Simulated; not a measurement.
Compare A (`[SiH3][CH2][GaH][SH]`) with its isomer B (`C[SiH](S)[GaH2]`).

Computed with an electronic-structure code on PBE0-D4/def2-TZVP structures; ΔE is electronic, products minus reactants. CCSD(T)/CBS is the MP2 limit (def2-TZVPP, def2-QZVPP) plus CCSD(T) − MP2 in def2-TZVPP, frozen cores. Functionals use def2-TZVPP. B3LYP here is the variant with VWN-RPA as its local correlation; programs differ in this. For Ga outer-core shells are correlated without core-valence functions, which leaves a few kJ/mol of doubt a bond. Scalar relativity is left out up to krypton. One conformer a species, not always the lowest. Close contacts that the SMILES don't draw, and that count in the energies: Ga···S 2.78 Å in `C[SiH](S)[GaH2]`.

A:

```xyz
11

Si    1.209    0.995    0.141
C     0.050   -0.229    0.946
Ga   -0.812   -1.436   -0.341
S    -2.236   -0.571   -1.784
H     0.445    1.894   -0.767
H     1.915    1.837    1.145
H     2.235    0.286   -0.672
H    -0.734    0.330    1.466
H     0.592   -0.824    1.686
H    -0.582   -2.975   -0.469
H    -2.082    0.692   -1.352
```

B:

Z-matrix (Å, degrees):
```
C
Si 1 1.869
H 1 1.092 2 110.9
H 1 1.093 2 109.7 3 -119.1
H 1 1.092 2 111.0 3 121.2
S 2 2.228 1 110.5 3 -62.7
Ga 2 2.353 1 128.5 3 23.7
H 2 1.489 1 110.7 3 -174.5
H 6 1.344 2 94.4 1 45.6
H 7 1.564 2 119.2 1 167.1
H 7 1.570 2 117.2 1 -22.2
```

Question: Which is lower in electronic energy at CCSD(T)/CBS, and by how much? (Estimate.)

Answer: Computed: A, by 9.1 kcal/mol.

Question: Give E(B) − E(A) in kcal/mol with CCSD/def2-TZVPP, r2SCAN-D4, MP2/def2-TZVPP, CCSD(T)/def2-TZVPP, B2PLYP, B3LYP, ωB97M-V. (Best estimate.)

Answer: The calculation gave: CCSD/def2-TZVPP 10.4, r2SCAN-D4 5.5, MP2/def2-TZVPP 10.3, CCSD(T)/def2-TZVPP 9.5, B2PLYP 9.1, B3LYP 8.2, ωB97M-V 7.6. None reverses the order clearly.

Largest T1 diagnostic: 0.013.

From PBE to PBE0 (25 % exact exchange), in def2-TZVPP and without D4, E(B) − E(A) moves by +1.7 kcal/mol. In def2-TZVPP, CCSD(T) changes the Hartree–Fock value by −4.8 kcal/mol (the triples alone add −0.8 kcal/mol) and MP2 changes it by −4.0 kcal/mol.

Wall-clock times of runs on species here (11 atoms): PBE0-D4/def2-TZVPP single point (2 runs), 3.6 s each; r2SCAN-D4/def2-TZVPP single point (2 runs), 5.5 s each; wB97M-V/def2-TZVPP single point (2 runs), 13 s each; MP2/def2-QZVPP single point (2 runs), 22 to 23 s each; PBE0-D4/def2-TZVP vibrational analysis, 2.4 min; CCSD(T)/def2-TZVPP single point (2 runs), 2.5 to 2.6 min each. They ran on 4 threads of Arm Neoverse V2. The hosts were shared, so the times are rough. The program was a development build.
